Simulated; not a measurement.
C6H10MnO6 (relaxed from a model of cis-Mn(H2O)2(malonaldehydate)2, whose bonding it doesn't keep). Charge 0, multiplicity 6. Geometry r2SCAN-D4/def2-SVP; atoms count from 1.

Cartesian coordinates in Å:
```
Mn 0.571 0.102 0.127
O -2.085 1.980 0.287
H -1.980 1.385 1.060
H -2.075 1.325 -0.438
O 0.499 2.249 0.311
H -0.505 2.374 0.293
H 0.845 2.714 -0.463
O -0.985 -0.066 -1.289
C -0.857 -0.250 -2.541
C 0.334 -0.249 -3.276
C 1.603 0.019 -2.719
O 1.865 0.256 -1.510
H -1.796 -0.418 -3.113
H 0.274 -0.429 -4.352
H 2.462 0.033 -3.428
O -0.844 0.056 1.734
C -0.804 -0.689 2.761
C 0.176 -1.644 3.066
C 1.290 -1.912 2.247
O 1.578 -1.361 1.149
H -1.631 -0.570 3.493
H 0.070 -2.210 3.994
H 1.994 -2.694 2.607
```

In the sextet geometry the species has come apart into loosely held pieces.

Q: Estimate the Mulliken populations from the PBE0/def2-TZVP orbitals of the program.

A: 
| atom | charge (e) | spin (α − β) | d electrons |
| --- | --- | --- | --- |
| Mn1 | 0.88 | 4.91 | 5.36 |
| O2 | -0.65 | 0.00 | – |
| H3 | 0.36 | 0.00 | – |
| H4 | 0.35 | 0.00 | – |
| O5 | -0.63 | 0.01 | – |
| H6 | 0.37 | 0.00 | – |
| H7 | 0.35 | 0.00 | – |
| O8 | -0.54 | 0.01 | – |
| C9 | 0.20 | 0.01 | – |
| C10 | -0.29 | 0.00 | – |
| C11 | 0.20 | 0.01 | – |
| O12 | -0.43 | 0.01 | – |
| H13 | 0.11 | 0.00 | – |
| H14 | 0.13 | 0.00 | – |
| H15 | 0.11 | 0.00 | – |
| O16 | -0.54 | 0.00 | – |
| C17 | 0.23 | 0.01 | – |
| C18 | -0.30 | 0.01 | – |
| C19 | 0.21 | 0.01 | – |
| O20 | -0.47 | 0.00 | – |
| H21 | 0.10 | 0.00 | – |
| H22 | 0.13 | 0.00 | – |
| H23 | 0.11 | 0.00 | – |
Mulliken values depend strongly on the basis.

Q: Where does the spin sit?

A: Summed by element: Mn 4.91, O 0.03, H 0.02, C 0.04, of 5 unpaired in all. Largest on single atoms: Mn1 4.91, C19 0.01, C9 0.01.

Q: And the Mayer bond orders between heavy atoms (over 0.3)?

A: Mn1–O5 0.31 (2.16 Å); Mn1–O8 0.34 (2.11 Å); Mn1–O12 0.40 (2.09 Å); Mn1–O16 0.31 (2.14 Å); Mn1–O20 0.42 (2.05 Å); O8–C9 1.44 (1.27 Å); C9–C10 1.41 (1.40 Å); C10–C11 1.32 (1.41 Å); C11–O12 1.55 (1.26 Å); O16–C17 1.47 (1.27 Å); C17–C18 1.40 (1.40 Å); C18–C19 1.35 (1.41 Å); C19–O20 1.51 (1.26 Å).
